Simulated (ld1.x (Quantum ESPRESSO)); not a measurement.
# What the settings do to the RRKJ potential of Cm (Z = 96)

Base potential:

curium, norm-conserving RRKJ (Kleinman–Bylander form), made with ld1.x (Quantum ESPRESSO) 7.5 (PBE, scalar-relativistic). Core [Xe] 4f14 5d10, reference 5f7 6s2 6p6 6d1 7s2 7p0. Waves: 6p (bound): rc 2.90 bohr; 6d (bound): rc 3.35 bohr; 5f (bound): rc 1.30 bohr; 6s (bound): rc 1.30 bohr. Local part: the s channel. Core correction: none. rho0 = 0.001.

Occupied shells without a wave of their own: 7s. They enter only through the test configuration that unscreens the potential.

Cutoffs, loose and tight: the cutoffs (Ry, on a coarse ladder) from which the occupation-weighted sum of valence levels, in a spherical-Bessel basis at the reference potential, stays within 10 and 1 mRy of its value at 400 Ry. They do not see the model core or the augmentation charge, which bear on the density cutoff. Test errors are all-electron minus pseudo excitation energies from the reference, over the configurations 5f7 6s2 6p6 6d1 7s1 7p0; 5f7 6s2 6p6 6d1 7s0 7p0; 5f7 6s2 6p6 6d0 7s0 7p0; 5f7 6s2 6p6 6d1 7s0 7p1; 5f6 6s2 6p6 6d0 7s0 7p0; 5f6 6s2 6p6 6d2 7s2 7p0; 5f7 6s2 6p6 6d0 7s2 7p1. A dash means not determined; rows that change the core or the reference have their own tests.

| change | outcome | cutoff, loose | cutoff, tight | bound ghosts | largest test error (meV) |
| --- | --- | --- | --- | --- | --- |
| base | generated | 120 Ry | 140 Ry | none | -340 |
| all radii scaled by about 0.74 (s 0.96, p 2.16, d 2.50, f 0.96 bohr) | failed: compute_chi: n is too large | – | – | – | – |
| all radii scaled by about 0.83 (s 1.08, p 2.40, d 2.78, f 1.08 bohr) | generated, misses its reference levels by 0.39 eV | 200 Ry | over 300 Ry | none | -2582 |
| all radii scaled by about 0.91 (s 1.18, p 2.64, d 3.04, f 1.18 bohr) | generated | 140 Ry | 230 Ry | none | -729 |
| all radii scaled by about 0.95 (s 1.24, p 2.76, d 3.18, f 1.24 bohr) | generated | 120 Ry | 180 Ry | none | -434 |
| all radii scaled by about 1.05 (s 1.36, p 3.04, d 3.50, f 1.36 bohr) | generated | 110 Ry | 140 Ry | none | -297 |
| all radii scaled by about 1.09 (s 1.42, p 3.16, d 3.64, f 1.42 bohr) | generated | 100 Ry | 140 Ry | none | -314 |
| all radii scaled by about 1.15 (s 1.50, p 3.36, d 3.86, f 1.50 bohr) | generated | 100 Ry | 140 Ry | none | -383 |
| all radii scaled by about 1.23 (s 1.60, p 3.56, d 4.12, f 1.60 bohr) | generated | 90 Ry | 120 Ry | none | -553 |
| all radii scaled by about 1.31 (s 1.70, p 3.82, d 4.40, f 1.70 bohr) | generated, misses its reference levels by 0.26 eV | 80 Ry | 110 Ry | none | -1205 |
| all radii scaled by about 1.40 (s 1.82, p 4.08, d 4.70, f 1.82 bohr) | generated, misses its reference levels by 0.50 eV | 70 Ry | 100 Ry | none | -2683 |

Reading the sweep of the scale of all radii (base = 1) (base included, trends over the rows without a ghost): The loose cutoff falls from 200 Ry at 0.83 to 70 Ry at 1.4. A larger radius leaves more room for a smooth pseudo-wave, so fewer plane waves are needed; a smaller one forces it to follow the all-electron wave where it bends sharply. The median size of the test errors (rows with all tests solved) is not monotonic: lowest 91.5 meV at 1.05, highest 1786.6 meV at 1.4. The generation fails at 0.74.

Cost: 11 timed runs behind this (1 unconverged or failed) lasted 0.22 to 2.9 s of wall time each (median 2.8 s), on one thread (processor not recorded).
